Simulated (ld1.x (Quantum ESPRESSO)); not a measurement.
# PBEsol RRKJ dataset for francium, non-relativistic all-electron reference.

francium (Fr), norm-conserving RRKJ (Kleinman–Bylander form), made with ld1.x (Quantum ESPRESSO) 7.5 (PBEsol, non-relativistic). Core [Rn], reference 6d0 7s1 7p0. Waves: 7p (bound, empty): rc 2.90 bohr; 6d (bound, empty): rc 4.20 bohr; 7s (bound): rc 4.20 bohr. Local part: the s channel. Core correction: none.

All-electron outer shells of the reference configuration (PBEsol, non-relativistic, ld1.x):

```json
{"shell": "6s", "level (eV)": "-22.81", "outermost node (bohr)": "0.99", "outermost maximum (bohr)": "1.77"}
{"shell": "6p", "level (eV)": "-12.63", "outermost node (bohr)": "1.05", "outermost maximum (bohr)": "2.01"}
{"shell": "7s", "level (eV)": "-1.95", "outermost node (bohr)": "2.38", "outermost maximum (bohr)": "5.32"}
{"shell": "6d", "level (eV)": "-0.79", "outermost node (bohr)": "1.26", "outermost maximum (bohr)": "3.23"}
{"shell": "7p", "level (eV)": "-0.79", "outermost node (bohr)": "2.85", "outermost maximum (bohr)": "6.92"}
```

(1) Does this generation succeed?

Results:

(1) No. ld1.x (Quantum ESPRESSO) 7.5 stopped with "compute_phi: phi has nodes before r_c": the RRKJ expansion in Bessel functions gave a pseudo-wave with a node inside its radius. Before that it printed "This function has    1 nodes for 0 < r <    2.884".

Cost: the run behind this lasted 0.11 s of wall time on one thread (processor not recorded).
